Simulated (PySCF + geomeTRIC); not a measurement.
A geometry relaxed with M06-2X/def2-TZVP in PySCF + geomeTRIC, charge 0, multiplicity 1:

```xyz
11

H      0.6726    -1.5187    -0.4453
O     -0.7426     1.4545     0.2351
C     -1.7878    -0.5613    -0.2911
H      1.8019     1.0714     0.7656
H      0.1014     1.8715     0.0355
C     -0.6716     0.1265    -0.0608
H     -1.7388    -1.6235    -0.4754
C      1.7759     0.0732     0.3438
H      2.7200    -0.4513     0.3013
H     -2.7517    -0.0740    -0.2747
C      0.6520    -0.5028    -0.0692
```

Problem. Write the SMILES of this molecule.

Solution. `C=CC(=C)O`
